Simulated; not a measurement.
Geometry (Å), basis STO-3G:
```xyz
2

C      0.00000     0.00000    -1.22427
Cl     0.00000     0.00000     0.43210
```

Output of a run of the program:

```
WARN dft: RAYON_NUM_THREADS=1 ignored (pool sized by the plan → 1); use --threads N
Functional definition: HF
integrals: 0.00 GiB planned
221 factors; integrals over basis functions are off by at most 2.7e-8 eV
mean field: 0.04 GiB planned
mean field evaluation 1: about -13382.5377 eV, gradient 6.1e0 eV
mean field evaluation 2: about -13382.5710 eV, gradient 6.1e0 eV
mean field evaluation 4: about -13382.9292 eV, gradient 6.6e-1 eV
mean field evaluation 8: about -13382.9380 eV, gradient 3.0e-6 eV
mean field evaluation 16: about -13382.9380 eV, gradient 4.6e-6 eV
mean field evaluation 32: about -13382.9380 eV, gradient 9.9e-3 eV
mean field -13382.93801514 eV, -491.8139007752 hartree, gradient 8.2e-6 eV, S^2 0.754184; 4 other end points of the search recorded, 0 dependent functions left out
6 core orbitals not correlated
reference -13382.90813173 eV, -491.8128025803 hartree; 6, 5 occupied and 2, 3 virtual orbitals, 221 factors
configuration interaction: 0.00 GiB planned
state -13384.41845872 eV, -491.8683060733 hartree
Total energy: -13384.41845872 eV, -491.8683060733 hartree
```

Write an input that produces this run.

One answer among several that fit: 
Input:
```yaml
crystal:
  periodic: [false, false, false]
  atoms:
    - {symbol: C, position_ang: [-0.00000000, -0.00000000, -1.22427249]}
    - {symbol: Cl, position_ang: [0.00000000, 0.00000000, 0.43209617]}
basis:
  gaussian:
    orbitals: STO-3G
magnetization: {spin_polarized: true, initial_magnetization: 1}
correlation: {method: fci, electrons: outside_noble_gas}
```
